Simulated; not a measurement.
Values are calculated unless marked as measured or tabulated.
All-electron atom: neutral seaborgium in [Rn] 5f14 6d4 7s1 7p1 (not the ground configuration). Code: a radial shooting solver on a logarithmic mesh with Libxc functionals. Model: scalar-relativistic Kohn-Sham, BLYP, spin-polarised, spherical densities, finite nucleus; open shells are filled with parallel spins first (spin-orbit coupling, left out, can overturn this in heavy ions); Fermi nuclear charge, rms radius 5.97 fm (estimated from 0.836 A^(1/3) + 0.57 fm).

Unscreened Slater integrals over Kohn-Sham orbitals (eV). They are taken over the spin-up orbitals.

\begin{tabular}{lr}
integral & value \\ \hline
F0(7p,7p) & 5.3869 \\
F2(7p,7p) & 2.8470 \\
F0(7p,6d) & 6.6292 \\
F2(7p,6d) & 2.3327 \\
G1(7p,6d) & 1.5244 \\
G3(7p,6d) & 1.0838 \\
F0(7p,7s) & 6.3694 \\
G1(7p,7s) & 3.0405 \\
F0(7p,5f) & 7.1308 \\
F2(7p,5f) & 0.82063 \\
G2(7p,5f) & 0.19026 \\
G4(7p,5f) & 0.16893 \\
F0(6d,6d) & 10.924 \\
F2(6d,6d) & 5.6354 \\
F4(6d,6d) & 3.6949 \\
F0(6d,7s) & 9.3591 \\
G2(6d,7s) & 3.6883 \\
F0(6d,5f) & 14.006 \\
F2(6d,5f) & 3.8340 \\
F4(6d,5f) & 1.8669 \\
G1(6d,5f) & 1.5483 \\
G3(6d,5f) & 1.2674 \\
G5(6d,5f) & 0.98587 \\
F0(7s,7s) & 8.5045 \\
F0(7s,5f) & 10.878 \\
G3(7s,5f) & 0.47673 \\
F0(5f,5f) & 28.501 \\
F2(5f,5f) & 14.318 \\
F4(5f,5f) & 9.4447 \\
F6(5f,5f) & 6.9763 \\
\end{tabular}

Derived for the open shells (J is the average intra-shell exchange parameter used in DFT+U). 6d: Racah B = F2/49 - 5 F4/441 = 0.07312 eV, C = 35 F4/441 = 0.2932 eV, C/B = 4.01, F4/F2 = 0.656, J = (F2 + F4)/14 = 0.6664 eV. 7p: J = F2/5 = 0.5694 eV.

Time and hardware: the calculation behind this took 0.69 s (wall time) on one thread (processor not recorded).
